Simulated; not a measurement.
`C[O][Ti]1234([NH2])([N](C)C)[C@H]5[C@@H]1[C@@H]2[C@@H]3[C@H]54` + H–F → `C[O][Ti]1234([F])([N](C)C)[C@H]5[C@@H]1[C@@H]2[C@@H]3[C@H]54` + NH₃  (ligand exchange at a Ti–N bond)

Program: an electronic-structure code. Geometries: PBE0-D4/def2-TZVP. ΔE: electronic, gas phase. CBS: MP2 limit from def2 TZ/QZ plus the TZ coupled-cluster correction, frozen cores. This one scheme is used for every species. DFT in def2-TZVPP. HSE06 is defined as in plane-wave codes. For Ti outer-core shells are correlated without core-valence functions, which leaves a few kJ/mol of doubt a bond. Scalar relativity is left out up to krypton. One conformer a species, not always the lowest.

Problem. Is it downhill or uphill in electronic energy at CCSD(T)/CBS, and by how much? (Best estimate.)

Solution. Computed: Downhill: ΔE = -1.00 eV.

Problem. What do these levels give: LDA (SPW92), revPBE-D4, r2SCAN0-D4, BHLYP-D4, PBE, BLYP, r2SCAN, HSE06, BHLYP, HF/def2-TZVPP, CCSD/def2-TZVPP, HF/CBS(def2)? (Best estimate.)

Solution. The program gave: LDA (SPW92) -1.08, revPBE-D4 -1.10, r2SCAN0-D4 -1.17, BHLYP-D4 -1.18, PBE -1.21, BLYP -1.30, r2SCAN -1.25, HSE06 -1.18, BHLYP -1.26, HF/def2-TZVPP -1.33, CCSD/def2-TZVPP -1.10, HF/CBS(def2) -1.33 eV.

Largest T1 diagnostic among the species: 0.022, so the coupled-cluster value is less sure than usual.

From r2SCAN to r2SCAN0 (25 % exact exchange), in def2-TZVPP and without D4, ΔE moves by +0.04 eV. Leaving LDA and LC-ωPBE aside and taking each functional with its dispersion term where it has one, the values, not all of them listed here, spread over 0.16 eV, from B97M-V to PBE-QIDH. LDA lies +0.13 eV from PBE without D4. The D4 term adds +0.11 eV with B3LYP and +0.06 eV with PBE0; it sums over pairs of atoms, weighted by their polarisabilities, and B3LYP, whose exchange is more repulsive, gets the larger term.

B3LYP here is the variant with VWN-RPA as its local correlation; programs differ in this.

Wall-clock times of runs on species here (2 to 28 atoms): PBE0-D4/def2-TZVPP single point (4 runs), 0.15 to 4.3 s each on 2 to 11 threads, plus one NVIDIA H100 GPU for 2 of the runs; PBE-D4/def2-TZVPP single point (4 runs), 0.2 to 5.5 s each on 2 to 11 threads, plus one NVIDIA H100 GPU for 2 of the runs; PBE0-D4/def2-TZVP vibrational analysis (2 runs), 1.2 to 7.5 s each on 2 threads; CCSD(T)/def2-TZVPP single point (4 runs), 0.25 s to 2.1 min each on 2 to 11 threads, plus one NVIDIA H100 GPU for 2 of the runs. The processor was AMD EPYC 7R13 (where recorded). Some hosts were shared, and the program was a development build.
